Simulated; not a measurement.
Reactions of `C[SiH2]N[SiH2]O`.

Calculated with an electronic-structure code (gas phase, PBE0-D4/def2-TZVP geometries, no zero-point term in ΔE). CCSD(T)/CBS adds triple-zeta CCSD(T) − MP2 to the extrapolated MP2 energy (def2 sets, frozen cores). DFT in def2-TZVPP. For Br, Se outer-core shells are correlated without core-valence functions, which leaves a few kJ/mol of doubt a bond. Scalar relativity is left out up to krypton. Each species was taken in one conformer, which may not be the lowest. Close contacts that the SMILES don't draw, and that count in the energies: Br···B 2.47 Å in `CBCBr`.

| reaction | CCSD(T)/CBS(def2) (kcal/mol) |
| --- | --- |
| `C[SiH2]N[SiH2]O` + `[NH2][Zn][OH]` → `C[O][Zn][NH2]` + `O[SiH2]N[SiH3]` | ? |
| `C[SiH2]N[SiH2]O` + `N[SiH](Cl)Cl` → `C[SiH2]N[SiH2]Cl` + `N[SiH](O)Cl` | -3.6 |
| `C[SiH2]N[SiH2]O` + `C[Se][AlH2]` → `O[SiH2]N[SiH2][AlH2]` + `C[Se]C` | 42.8 |
| `C[SiH2]N[SiH2]O` + `CBCBr` → `O[SiH2]CBr` + `CBN[SiH2]C` | ? |
| `C[SiH2]N[SiH2]O` + `O[SiH](O)O` → `O[SiH2]O[SiH](O)O` + `C[SiH2]N` | -12.5 |
| `C[SiH2]N[SiH2]O` + `O[Si](O)(O)S` → `O[SiH2]S[Si](O)(O)O` + `C[SiH2]N` | -0.3 |
| `C[SiH2]N[SiH2]O` + `F[SiH]([SiH3])P` → `C[SiH2]N[SiH2]F` + `O[SiH]([SiH3])P` | ? |
| `C[SiH2]N[SiH2]O` + `OC[SeH]` → `COC[SeH]` + `O[SiH2]N[SiH3]` | 20.3 |
| `C[SiH2]N[SiH2]O` + `N=C(N)S` → `N=C(S)N[SiH2]O` + `C[SiH2]N` | 4.8 |
| `C[SiH2]N[SiH2]O` + `C=C[SiH2][SiH2]S` → `C=C[SiH2]N[SiH2]O` + `C[SiH2][SiH2]S` | 0.7 |

Task: Fill in the missing values. (Best estimate.)

Result: The calculation gave: `C[SiH2]N[SiH2]O` + `[NH2][Zn][OH]` → `C[O][Zn][NH2]` + `O[SiH2]N[SiH3]`: +27.6 kcal/mol; `C[SiH2]N[SiH2]O` + `CBCBr` → `O[SiH2]CBr` + `CBN[SiH2]C`: -9.8 kcal/mol; `C[SiH2]N[SiH2]O` + `F[SiH]([SiH3])P` → `C[SiH2]N[SiH2]F` + `O[SiH]([SiH3])P`: -2.1 kcal/mol.

Largest T1 diagnostic: 0.017, for `[NH2][Zn][OH]`.

Wall times of runs on species here (6 to 15 atoms): PBE0-D4/def2-TZVPP single point (28 runs), 0.85 to 16 s each on 2 to 4 threads, plus one NVIDIA H100 GPU for 5 of the runs; PBE0-D4/def2-TZVP vibrational analysis (16 runs), 29 s to 4.1 min each on 2 to 4 threads. They ran on various AMD EPYC, Arm Neoverse and Intel Xeon processors (where recorded). Some hosts and some GPUs were shared, so the times are rough. The program was a development build.
